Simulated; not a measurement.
Reactions of C3H11BSi (`CB(C)C[SiH3]`).

Isolated molecules relaxed with PBE0-D4/def2-TZVP; ΔE leaves out vibrations. CBS: MP2 limit from def2 TZ/QZ plus the TZ coupled-cluster correction, frozen cores. This one scheme is used for every species. For As outer-core shells are correlated without core-valence functions, which leaves a few kJ/mol of doubt a bond. Scalar relativity is left out up to krypton. Each species was taken in one conformer, which may not be the lowest.

```json
{"reaction": "`CB(C)C[SiH3]` + `CCCCl` → `CC([SiH3])CCl` + `CB(C)C`", "HF/CBS(def2) (kJ/mol)": "29"}
{"reaction": "`CB(C)C[SiH3]` + `NBO` → `OBN[SiH3]` + `CB(C)C`", "HF/CBS(def2) (kJ/mol)": "-49"}
{"reaction": "`CB(C)C[SiH3]` + `BO[SiH2]F` → `BB(C)C[SiH3]` + `CO[SiH2]F`", "HF/CBS(def2) (kJ/mol)": "253"}
{"reaction": "`CB(C)C[SiH3]` + `C=C=N` → `C=C=NB(C)C` + `C[SiH3]`", "HF/CBS(def2) (kJ/mol)": "-108"}
{"reaction": "`CB(C)C[SiH3]` + CH₃SH → `CSB(C)C` + `C[SiH3]`", "HF/CBS(def2) (kJ/mol)": "-72"}
{"reaction": "`CB(C)C[SiH3]` + `[SiH3][AsH2]` → `[SiH3]C[AsH][SiH3]` + `CBC`", "HF/CBS(def2) (kJ/mol)": "50"}
{"reaction": "`CB(C)C[SiH3]` + `COBF` → `FBOC[SiH3]` + `CB(C)C`", "HF/CBS(def2) (kJ/mol)": "28"}
{"reaction": "`CB(C)C[SiH3]` + `NC(O)O` → `OC(O)[SiH3]` + `CB(C)CN`", "HF/CBS(def2) (kJ/mol)": "104"}
{"reaction": "`CB(C)C[SiH3]` + `BN[SiH2]Cl` → `BN([SiH3])[SiH2]Cl` + `CB(C)C`", "HF/CBS(def2) (kJ/mol)": "-36"}
{"reaction": "`CB(C)C[SiH3]` + H₂S → `[SiH3]CS` + `CBC`", "HF/CBS(def2) (kJ/mol)": "70"}
```

Problem. Give the CCSD(T)/CBS values in the same order. (An estimate is asked.)

Solution. Computed: 25, -33, 254, -97, -78, 53, 31, 103, -28, 81 kJ/mol.

Largest T1 diagnostic: 0.015, for `C=C=N`.

Wall times of runs on species here (3 to 16 atoms): PBE0-D4/def2-TZVP relaxation (26 runs), 0.6 s to 2.2 min each; PBE0-D4/def2-TZVP vibrational analysis (21 runs), 2.9 s to 5.2 min each. They ran on 2 to 4 threads of various AMD EPYC, Arm Neoverse and Intel Xeon processors (where recorded). Some hosts were shared, so the times are rough. The program was a development build.
